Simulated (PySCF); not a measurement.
Isomers of C7H12, one GFN2-xTB conformer each. Single-point energies are computed at PBE0/pcSseg-1 (PySCF, gas phase, no added dispersion term), electronic only.

| SMILES | GFN2-xTB relative energy (kJ/mol) |
| --- | --- |
| C=CCCCC=C | 162.7 |
| C/C=C(\C)C1CC1 | 112.6 |
| CCC#CCCC | 139.1 |
| CC1=CCCCC1 | 0.0 |

Conformers: `[CH2:1]=[CH:2][CH2:3][CH2:4][CH2:5][CH:6]=[CH2:7]` with C1–C2–C3–C4 -119°, C2–C3–C4–C5 -179°, C3–C4–C5–C6 -179°, C4–C5–C6–C7 -119°; `[CH3:1]/[CH:2]=[C:3](\[CH3:4])[CH:5]1[CH2:6][CH2:7]1` with C2–C3–C5–C6 37°; `[CH3:1][CH2:2][C:3]#[C:4][CH2:5][CH2:6][CH3:7]` with C4–C5–C6–C7 65°; `[CH3:1][C:2]1=[CH:3][CH2:4][CH2:5][CH2:6][CH2:7]1` with C2–C3–C4–C5 15°, C3–C4–C5–C6 -46°, C4–C5–C6–C7 64°, C5–C6–C7–C2 -48°.

Problem. What does PBE0/pcSseg-1 give for the same structures?

Solution. 
```csv
SMILES,PBE0/pcSseg-1 E (Eh),PBE0/pcSseg-1 (kJ/mol),GFN2-xTB (kJ/mol),point group
CC1=CCCCC1,-273.59216,0.0,0.0,C1
C/C=C(\C)C1CC1,-273.54588,121.5,112.6,–
C=CCCCC=C,-273.54400,126.5,162.7,C2
CCC#CCCC,-273.53660,145.9,139.1,C1
```

Both levels put the same isomer lowest; measured from each level's own lowest isomer, the values differ by up to 36.2 kJ/mol (C=CCCCC=C: 162.7 against 126.5). As drawn, the lowest has a C=C bond outside aromatic rings, which the highest lacks; the highest has a C≡C bond, which the lowest lacks. Neighbours about 10 kJ/mol apart or less (C/C=C(\C)C1CC1 and C=CCCCC=C) can change places with a better method, another conformer or zero-point energy.

Problem. Which frontier levels, dipoles and rotational constants go with these structures?

Solution. 
| SMILES | HOMO (eV, PBE0/pcSseg-1) | LUMO (eV) | dipole (D) | A, B, C (MHz) |
| --- | --- | --- | --- | --- |
| CC1=CCCCC1 | -6.63 | 0.83 | 0.25 | 4548, 2293, 1644 |
| C/C=C(\C)C1CC1 | -6.26 | 0.68 | 0.30 | 4391, 1763, 1420 |
| C=CCCCC=C | -7.29 | 0.34 | 0.11 | 11622, 866.5, 860.0 |
| CCC#CCCC | -7.11 | 1.23 | 0.21 | 4865, 1196, 1013 |

Time and hardware: 4 timed runs behind this (PBE0/pcSseg-1 NMR shielding; inputs of 19 atoms) took 23 to 38 s of wall time each, on one thread of various Arm Neoverse and Intel Xeon processors. The hosts were shared, so the times are rough.
